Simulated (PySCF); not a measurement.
The multiplicity was assumed; other spin states weren't computed. def2 core potentials replace the inner electrons of W.

Delta-SCF ions had no search for a lower state. Excitations are Tamm–Dancoff values on a coarser integration grid. The basis has no diffuse functions, so Rydberg states are missing or too high.

Z-matrix (Å, degrees):
```
W
C 1 2.1354
H 2 1.1068 1 117.79
H 2 1.1106 3 108.73 1 -127.13
H 2 1.1161 3 108.44 4 -116.91
C 1 2.1355 2 95.98 3 173.48
H 6 1.1068 1 117.78 2 76.80
H 6 1.1106 7 108.73 1 -127.13
H 6 1.1160 7 108.44 8 -116.91
C 1 2.1355 2 95.99 3 76.81
H 10 1.1068 1 117.78 2 173.45
H 10 1.1106 11 108.73 1 -127.13
H 10 1.1160 11 108.44 12 -116.91
C 1 2.2015 2 76.12 3 -51.75
H 14 1.1048 1 117.16 2 -173.12
H 14 1.1108 15 108.95 1 -125.10
H 14 1.1133 15 108.56 16 -117.20
C 1 2.2016 2 134.83 3 0.46
H 18 1.1048 1 117.16 2 -88.58
H 18 1.1108 19 108.95 15 -98.54
H 18 1.1133 19 108.55 20 -117.19
C 1 2.2016 2 128.81 3 -109.55
H 22 1.1048 1 117.16 2 100.39
H 22 1.1108 23 108.95 19 -98.57
H 22 1.1133 23 108.56 24 -117.19
```
Charge 0, spin multiplicity 1.

### Question
Predict the dipole moment, T1 excitation (TDA), S1–T1 gap (TDA), vertical ionisation energy (Delta-SCF), charge on the central atom (Mulliken), HOMO–LUMO gap, total energy and S1 excitation (TDA) from PBE-D3(BJ)/def2-TZVP // PBE-D3(BJ)/def2-SVP (PySCF).

### Answer

| Quantity | Result |
|---|---|
| dipole moment | 1.64 D |
| T1 excitation (TDA) | 2.66 eV |
| S1–T1 gap (TDA) | 0.59 eV |
| vertical ionisation energy (Delta-SCF) | 8.24 eV |
| charge on the central atom (Mulliken) | 0.84 e |
| HOMO–LUMO gap | 2.97 eV |
| total energy | -8334.67 eV |
| S1 excitation (TDA) | 3.25 eV |
